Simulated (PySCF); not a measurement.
**Calculated NMR data**

[PySCF 2.14.0 with density-fitted response routines: NMR shieldings at PBE0/pcSseg-1/GIAO; GFN2-xTB geometry; J: B3LYP/pcJ-1 (spin–dipole term left out of most H,H and C,H couplings); one computed conformer; rapidly exchanging positions averaged; non-relativistic Hamiltonian; isolated molecule]

Shifts are taken against calculated references (same method and geometry level): 1H (31.72 ppm) and 13C (186.93 ppm) against TMS. Multiplet labels drop J under 1 Hz and among equivalent protons, and merge close values. Unscaled 3J(H,H) run several per cent high. Where no couplings were computed, multiplicities follow the n + 1 count of equivalent neighbours, and m marks all less simple cases (inequivalent or close neighbours, rings, F or P nearby). Shifts are as computed. Against solution values, carbons near 30 ppm lie about +3 ppm off and those near 130 ppm about +5 ppm. Of 1211 compounds with measured shifts, 218 miss one by over three times the rms of a fit or turn the order of signals round; such compounds aren't used in these exercises.

**1.** `CO[SiH2]/C=C\C#N`, C4H7NOSi. 1H NMR (400 MHz, computed): δ 7.28 (m, 1H), 6.18 (d, 1H), 5.31 (d, 2H), 3.87 (s, 3H). 13C{1H} NMR (computed): δ 166.2, 123.4, 122.0, 54.1.

**2.** SMILES C=C/C=C/C, C5H8. 1H NMR (400 MHz, computed): δ 6.53 (ddd, J = 17.7, 11.5, 10.7 Hz, 1H), 6.35 (m, 1H), 5.97 (dq, J = 15.4, 7.6 Hz, 1H), 5.36 (dq, J = 17.7, 1.2 Hz, 1H), 5.24 (d of quint, J = 11.5, 1.2 Hz, 1H), 1.95 (ddt, J = 7.6, 2.1, 1.3 Hz, 3H). 13C{1H} NMR (computed): δ 145.7, 140.3, 139.2, 121.4, 22.5.

Wall-clock times: PBE0/pcSseg-1 NMR shielding (2 runs, 13 to 14 atoms), 10 to 14 s each; B3LYP/pcJ-1 indirect spin-spin coupling (13 atoms), 22 s. They ran on one thread of Intel Xeon 6975P-C (where recorded). This isn't a like-for-like benchmark. Some hosts were shared with other jobs, which can slow a run.
